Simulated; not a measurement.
Values are calculated unless marked as measured or tabulated.
Species: neutral bohrium. Configuration: [Rn] 5f14 6d5 7s2.

Code: a radial shooting solver on a logarithmic mesh with Libxc functionals. Model: Dirac Kohn-Sham, PBEsol, spin-unpolarised, spherical densities, point nucleus; open shells fill j = l - 1/2 first.

Energy parts (eV):
part                       energy
total                 -1139497.87
kinetic                1574513.36
electron-nucleus      -3109156.35
Hartree                 412362.43
exchange-correlation    -17217.31

Orbitals (lengths in bohr, moments of r in powers of bohr; <r^-3> diverges for s and p1/2):
orbital  occ.  eigenvalue (eV)  <r^-3>
1s1/2       2        -170112.5       -
2s1/2       2        -33807.51       -
2p1/2       2        -32709.42       -
2p3/2       4        -24293.32   62050
3s1/2       2        -8928.020       -
3p1/2       2        -8438.417       -
3p3/2       4        -6423.940   16490
3d3/2       4        -5715.381    2978
3d5/2       6        -5353.313    2062
4s1/2       2        -2475.417       -
4p1/2       2        -2247.533       -
4p3/2       4        -1684.267    4721
4d3/2       4        -1344.741   826.7
4d5/2       6        -1249.946   553.1
4f5/2       6        -802.9747   147.9
4f7/2       8        -775.6473   135.2
5s1/2       2        -606.2634       -
5p1/2       2        -508.9404       -
5p3/2       4        -353.7859    1291
5d3/2       4        -216.4695   199.8
5d5/2       6        -194.1131   130.6
6s1/2       2         -96.6635       -
6p1/2       2         -64.8971       -
6p3/2       4         -37.1979   211.5
5f5/2       6         -36.8864   23.04
5f7/2       8         -32.8075   20.51
7s1/2       2          -7.1506       -
6d3/2       4          -5.0229   15.29
6d5/2       1          -3.4356   8.711
7p1/2       0          -2.2088       -

The highest occupied level is 6d5/2 at -3.436 eV. The density falls to 0.001 e/bohr^3 at r = 4.70 bohr.

Time and hardware: the run behind this took 0.39 s of wall time on one thread (processor not recorded).
